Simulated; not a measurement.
Start from `C=CSBO` and change one atom or group to get `C=C(N)SBO`.

PBE0-D4/def2-TZVP geometries, multiplicity 1. Each molecule was computed in one conformer, which needn't be the lowest.

```csv
property,`C=CSBO`
HOMO energy (ωB97M-V/def2-TZVPP) / eV,-8.84
HOMO–LUMO gap (B3LYP/def2-TZVPP) / eV,5.64
HOMO–LUMO gap (PBE0/def2-TZVPP) / eV,6.06
LUMO energy (PBE0/def2-TZVPP) / eV,-0.69
LUMO energy (PBE/def2-TZVPP) / eV,-1.63
size of the dipole moment (ωB97M-V/def2-TZVPP) / D,1.71
```

Give the same properties after the change, and the shifts. (Best estimate.)

The calculation gave: 
| property | `C=C(N)SBO` | shift |
| --- | --- | --- |
| HOMO energy (ωB97M-V/def2-TZVPP) / eV | -8.85 | -0.01 |
| HOMO–LUMO gap (B3LYP/def2-TZVPP) / eV | 6.00 | 0.36 |
| HOMO–LUMO gap (PBE0/def2-TZVPP) / eV | 6.42 | 0.36 |
| LUMO energy (PBE0/def2-TZVPP) / eV | -0.30 | 0.39 |
| LUMO energy (PBE/def2-TZVPP) / eV | -1.23 | 0.40 |
| size of the dipole moment (ωB97M-V/def2-TZVPP) / D | 3.29 | 1.58 |

Dipoles are sizes alone; their direction can turn.

B3LYP here is the variant with VWN-RPA as its local correlation; programs differ in this.

Positive LUMOs are unbound, so they and the gaps depend on the basis.

Wall times of runs on species here (10 to 12 atoms): PBE0-D4/def2-TZVPP single point (2 runs), 2.6 to 3.9 s each; wB97M-V/def2-TZVPP single point (2 runs), 10 to 14 s each; PBE0-D4/def2-TZVP relaxation (2 runs), 24 to 43 s each. They ran on 4 threads of Arm Neoverse V1. The hosts were shared, and the program was a development build.
